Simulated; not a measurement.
Relaxation of CH4Cl2FIn (9 atoms, charge 0, multiplicity 1), to a largest force component of 0.03 eV/Å in at most 50 steps.

All numbers below come from RKS CAM-B3LYP-D4/def2-SVP.

```xyz
9
Properties=species:S:1:pos:R:3
In -0.076 -0.557 -0.582
C -0.038 -0.288 2.781
H -0.976 -0.134 3.329
H 0.791 -0.421 3.487
H 0.171 0.615 2.180
Cl 2.006 0.300 -1.095
Cl -2.058 0.464 -1.184
F -0.170 -2.255 0.309
H -0.122 -1.189 2.147
```

Q: Where does it end, and by what steps?

A: The run converged. The force dipped under the threshold on the way, but the program's further checks kept it going. After 18 steps the energy has fallen by 0.096 eV; H3 moved furthest, 1.03 Å.

```csv
step,energy less start (eV),largest force component (eV/Å),accepted
0,0.0000,0.628,yes
1,-0.0361,0.193,yes
2,-0.0434,0.747,yes
3,-0.0652,0.251,yes
4,-0.0694,0.115,yes
5,-0.0721,0.113,yes
6,-0.0744,0.185,yes
7,-0.0766,0.273,yes
8,-0.0808,0.214,yes
9,-0.0883,0.084,yes
10,-0.0905,0.156,yes
11,-0.0807,0.555,no
12,-0.0933,0.025,yes
13,-0.0925,0.181,no
14,-0.0943,0.024,yes
15,-0.0948,0.060,yes
16,-0.0950,0.090,yes
17,-0.0953,0.060,yes
18,-0.0956,0.020,yes
```

```xyz
9
Properties=species:S:1:pos:R:3
In -0.158 -0.575 -0.293
C 0.035 -0.267 2.564
H -0.926 0.230 2.369
H 0.202 -0.285 3.649
H 0.867 0.296 2.112
Cl 1.820 0.489 -0.851
Cl -2.231 0.432 -0.505
F -0.099 -2.475 0.111
H 0.018 -1.312 2.215
```

Whether the end is a true minimum wasn't checked by a vibrational analysis.

Time of the run: 46 s on 4 threads of Arm Neoverse V2, with other jobs on the host, peak memory 0.34 GiB.
